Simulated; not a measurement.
Nudged elastic band run: FH2NOSi

The input (input.yaml):

```yaml
crystal:
  periodic: [false, false, false]
  atoms:
    - { symbol: "N", position_ang: [-0.261773, 0.827092, -0.163681] }
    - { symbol: Si, position_ang: [0.289746, -0.691833, 0.239003] }
    - { symbol: O, position_ang: [1.169704, -1.123508, 1.388533] }
    - { symbol: F, position_ang: [-0.32046, -1.656551, -0.881097] }
    - { symbol: H, position_ang: [-0.02955, 1.640336, 0.376015] }
    - { symbol: H, position_ang: [-0.847666, 1.004453, -0.958774] }
basis:
  gaussian: { orbitals: def2-SVPD }
hamiltonian:
  xc: { name: BHLYP }
neb:
  order_check: false
  images: 5
  f_tol: 0.05
  max_iterations: 60
  final_atoms:
    - { symbol: "N", position_ang: [-0.67047251, 0.96041085, -0.71516157] }
    - { symbol: Si, position_ang: [-0.0141308, -0.3226115, -0.10239635] }
    - { symbol: O, position_ang: [0.91245417, -0.32459256, 1.2244317] }
    - { symbol: F, position_ang: [-0.03914651, -1.8606537, -0.53055809] }
    - { symbol: H, position_ang: [1.06246205, 0.51459231, 1.65254465] }
    - { symbol: H, position_ang: [-1.2511654, 1.0328436, -1.52886134] }
  initial_path:
    images:
      - { positions_ang: [[-0.261773, 0.827092, -0.163681], [0.289746, -0.691833, 0.239003], [1.169704, -1.123508, 1.388533], [-0.32046, -1.656551, -0.881097], [-0.02955, 1.640336, 0.376015], [-0.847666, 1.004453, -0.958774]] }
      - { positions_ang: [[-0.33181402, 0.85518419, -0.25820823], [0.26651278, -0.62342089, 0.22312644], [1.1452938, -0.99787423, 1.38535601], [-0.31012843, -1.64090307, -0.86168141], [0.14490832, 1.43406717, 0.57460075], [-0.91477145, 0.97293584, -1.06319456]] }
      - { positions_ang: [[-0.40185504, 0.88327638, -0.35273546], [0.24327955, -0.55500878, 0.20724987], [1.12088361, -0.87224047, 1.38217902], [-0.29979686, -1.62525514, -0.84226582], [0.31936663, 1.22779834, 0.77318651], [-0.98187689, 0.94141867, -1.16761511]] }
      - { positions_ang: [[-0.47189606, 0.91136857, -0.4472627], [0.22004633, -0.48659666, 0.19137331], [1.09647341, -0.7466067, 1.37900204], [-0.28946529, -1.60960721, -0.82285024], [0.49382495, 1.02152951, 0.97177226], [-1.04898234, 0.90990151, -1.27203567]] }
      - { positions_ang: [[-0.53808821, 0.92771599, -0.53656232], [0.14198729, -0.43193494, 0.09345009], [1.03513367, -0.60593532, 1.32747859], [-0.2060257, -1.69328937, -0.72541952], [0.68337065, 0.85255044, 1.19869639], [-1.1163767, 0.9508822, -1.35764423]] }
      - { positions_ang: [[-0.60428036, 0.94406342, -0.62586195], [0.06392824, -0.37727322, -0.00447313], [0.97379392, -0.46526394, 1.27595514], [-0.12258611, -1.77697154, -0.62798881], [0.87291635, 0.68357137, 1.42562052], [-1.18377105, 0.9918629, -1.44325278]] }
      - { positions_ang: [[-0.67047251, 0.96041085, -0.71516157], [-0.0141308, -0.3226115, -0.10239635], [0.91245417, -0.32459256, 1.2244317], [-0.03914651, -1.8606537, -0.53055809], [1.06246205, 0.51459231, 1.65254465], [-1.2511654, 1.0328436, -1.52886134]] }
```

Command:

```bash
$ dft run input.yaml --threads 2 --pin off --max-ram 3072MiB --backend cpu --events-out ev --progress --plain --runs-dir out
```

Output, in part (warnings, iteration lines, the closing report on the highest movable image, with atoms numbered from 0):

```
NEB end point (image 0): max|allowed force component| = 5.830e-3 eV/Å (the criterion of neb.relax_end_points is 1.000e-2)
NEB end point (image 6): max|allowed force component| = 2.911e-3 eV/Å (the criterion of neb.relax_end_points is 1.000e-2)
NEB iter   1: max|band force component| = 5.737e0 eV/Å  barrier→ = 5.3610 eV  barrier← = 4.6591 eV  Δτ_max = 0.1566 Å  (196 SCF iters)
NEB iter   2: max|band force component| = 4.086e0 eV/Å  barrier→ = 4.2257 eV  barrier← = 3.5238 eV  Δτ_max = 0.2000 Å  (163 SCF iters)
NEB iter   3: max|band force component| = 3.534e0 eV/Å  barrier→ = 3.0025 eV  barrier← = 2.3005 eV  Δτ_max = 0.1868 Å  (175 SCF iters)
NEB iter   4: max|band force component| = 7.027e0 eV/Å  barrier→ = 2.8055 eV  barrier← = 2.1036 eV  Δτ_max = 0.0916 Å  (165 SCF iters)
NEB iter   5: max|band force component| = 1.200e0 eV/Å  barrier→ = 2.7578 eV  barrier← = 2.0558 eV  Δτ_max = 0.0621 Å  (159 SCF iters)
NEB iter   6: max|band force component| = 5.085e-1 eV/Å  barrier→ = 2.6780 eV  barrier← = 1.9761 eV  Δτ_max = 0.0424 Å  (155 SCF iters)
NEB iter   7: max|band force component| = 5.671e-1 eV/Å  barrier→ = 2.6804 eV  barrier← = 1.9784 eV  CI = image 3  Δτ_max = 0.0362 Å  (159 SCF iters)
NEB iter   8: max|band force component| = 2.653e-1 eV/Å  barrier→ = 2.7007 eV  barrier← = 1.9988 eV  CI = image 3  Δτ_max = 0.0115 Å  (159 SCF iters)
NEB iter   9: max|band force component| = 8.255e-2 eV/Å  barrier→ = 2.6998 eV  barrier← = 1.9978 eV  CI = image 3  Δτ_max = 0.0077 Å  (157 SCF iters)
NEB iter  10: max|band force component| = 4.364e-2 eV/Å  barrier→ = 2.6994 eV  barrier← = 1.9975 eV  CI = image 3  Δτ_max = 0.0000 Å  (290 SCF iters)
Total energy: -14154.27452954 eV, -520.1599948488 hartree
Atom 0 at    -0.388638     0.838674    -0.345887 Å, force    -0.009630    -0.040859    -0.011218 eV/Å
Atom 1 at     0.095570    -0.654478    -0.030430 Å, force     0.005277     0.035999     0.003748 eV/Å
Atom 2 at     0.931835    -0.315694     1.255068 Å, force    -0.000805    -0.004036     0.005437 eV/Å
Atom 3 at    -0.113764    -2.072222    -0.694983 Å, force    -0.002045    -0.001437    -0.000189 eV/Å
Atom 4 at     0.405239     0.805763     0.788208 Å, force     0.002127    -0.003249    -0.005552 eV/Å
Atom 5 at    -0.930240     1.397946    -0.971978 Å, force     0.005076     0.013583     0.007774 eV/Å
Dipole moment:    -0.325836     0.010600    -0.459986 e Å
```

The run converged. Neighbouring images differ by up to 1.6 eV, so the band resolves the path poorly. A vibrational analysis at the climbing image gives one clearly imaginary mode, 2029i cm⁻¹: a first-order saddle point. The orbitals stay closed-shell, which can raise the energy where a bond breaks towards radicals; this wasn't checked here.

Final band (atoms are numbered from 1 in the order of the input):

| image | path coordinate (Å) | energy (kJ/mol) | N1–H5 (Å) | O3–H5 (Å) |
| --- | --- | --- | --- | --- |
| 0 | 0.00 | 0.0 | 1.00 | 3.18 |
| 1 | 0.54 | 21.4 | 1.01 | 2.64 |
| 2 | 1.07 | 104.5 | 1.05 | 1.99 |
| 3 | 1.61 | 260.5 | 1.38 | 1.32 |
| 4 | 2.12 | 146.4 | 1.95 | 0.99 |
| 5 | 2.63 | 84.3 | 2.49 | 0.96 |
| 6 | 3.14 | 67.7 | 2.97 | 0.95 |

Run time: 87 s on 2 threads of Arm Neoverse V2 (shared host), peak memory 0.21 GiB.
